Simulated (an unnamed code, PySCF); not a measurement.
Breaking the Pb1–H2 bond in H3NPb (SMILES [NH2][PbH]) (multiplicity 1 held, fragments rigid). Energies count from the point at 1.865 Å.
Geometry at that point (charge 0, multiplicity 1):
```xyz
5

Pb    -0.057     0.135     0.166
H     -0.745     1.245    -1.165
N      0.564    -1.280    -1.300
H      0.429    -1.174    -2.294
H      1.035    -2.146    -1.082
```

```tsv
level	energy at R = 5.967 Å (kcal/mol)	cost
U-HF/LANL2DZ	41.07	-
R-HF/def2-TZVPP	122.96	-
U-HF/def2-TZVPP	40.55	-
R-PBE/def2-TZVPP	80.80	×1
U-PBE/def2-TZVPP	61.29	-
R-r2SCAN/def2-TZVPP	88.15	×2
U-r2SCAN/def2-TZVPP	61.17	-
U-B3LYP/LANL2DZ	64.47	-
R-B3LYP/def2-TZVPP	89.09	×1
U-B3LYP/def2-TZVPP	62.61	-
R-wB97X-V/def2-TZVPP	118.98	×2
U-wB97X-V/def2-TZVPP	63.24	-
R-MP2/def2-TZVPP	89.32	-
U-MP2/def2-TZVPP	56.84	-
R-SCS-MP2/def2-TZVPP	82.49	-
U-SCS-MP2/def2-TZVPP	59.60	-
R-CCSD/def2-TZVPP	67.71	-
U-CCSD/def2-TZVPP	60.34	-
R-CCSD(T)/def2-TZVPP	40.17	×5
U-CCSD(T)/def2-TZVPP	60.70	-
CASSCF(2,2)/def2-TZVPP	53.18	-
SC-NEVPT2 on CASSCF(2,2)/def2-TZVPP	57.82	-
FIC-NEVPT4(SD) on CASSCF(2,2)/def2-TZVPP	60.44	-
FIC-MRCISD on CASSCF(2,2)/def2-TZVPP	59.97	-
FIC-MRCISD+Q on CASSCF(2,2)/def2-TZVPP	61.07	-
```

The rows run from 40.17 (R-CCSD(T)/def2-TZVPP) to 122.96 kcal/mol (R-HF/def2-TZVPP). At this distance coupled cluster on a closed-shell reference fails: R-CCSD (67.71) ends too high and R-CCSD(T) (40.17) falls far too low, against 60.70 from U-CCSD(T) and 61.07 from FIC-MRCISD+Q, so neither restricted value is the bond's energy. In def2-TZVPP the value moves U-HF 40.55, U-MP2 56.84, U-CCSD 60.34, U-CCSD(T) 60.70, a shift of 20.15 from U-HF to U-CCSD(T). The 4 U-functionals in def2-TZVPP without D3 or D4 span 2.07, from U-r2SCAN to U-wB97X-V.

R- and RO- levels are restricted; in cc, def2 and unpolarised 6-31G sets they are followed outwards from rest. Unrestricted levels (U-) break spin symmetry where that is lower. Active spaces are followed from a long bond inwards. Levels need not reach the same state.

Frozen-core correlation. Filled d and f shells under p-block atoms count as core. Rows in LANL2DZ carry no dispersion term and start afresh at each structure. LANL2DZ brings its own core potentials from Na on.

Doubts at one or more of the structures used: a spin-contaminated determinant (U-HF/LANL2DZ, U-HF/def2-TZVPP, U-PBE/def2-TZVPP, U-r2SCAN/def2-TZVPP, U-B3LYP/LANL2DZ, U-B3LYP/def2-TZVPP, U-wB97X-V/def2-TZVPP, U-MP2/def2-TZVPP, U-SCS-MP2/def2-TZVPP, U-CCSD/def2-TZVPP, U-CCSD(T)/def2-TZVPP); a restricted determinant that unrestricted orbitals would lower (R-HF/def2-TZVPP, R-PBE/def2-TZVPP, R-r2SCAN/def2-TZVPP, R-B3LYP/def2-TZVPP, R-wB97X-V/def2-TZVPP, R-MP2/def2-TZVPP, R-SCS-MP2/def2-TZVPP, R-CCSD/def2-TZVPP, R-CCSD(T)/def2-TZVPP); other coupled-cluster roots lie near (R-CCSD/def2-TZVPP, R-CCSD(T)/def2-TZVPP); T1 above 0.05 (R-CCSD/def2-TZVPP, R-CCSD(T)/def2-TZVPP).

Run with the unnamed code (Gaussian basis) for Hartree–Fock, density functionals and correlated methods; PySCF for LANL2DZ rows. Values without a source in brackets are computed. In def2 rows elements past Kr take small-core potentials, without spin–orbit coupling.

Costs are rough ratios of core time to R-PBE/def2-TZVPP (about 6 s over the structures, on one shared machine); a dash marks a level with no comparable run of its own.

The unnamed code is a first-principles code.
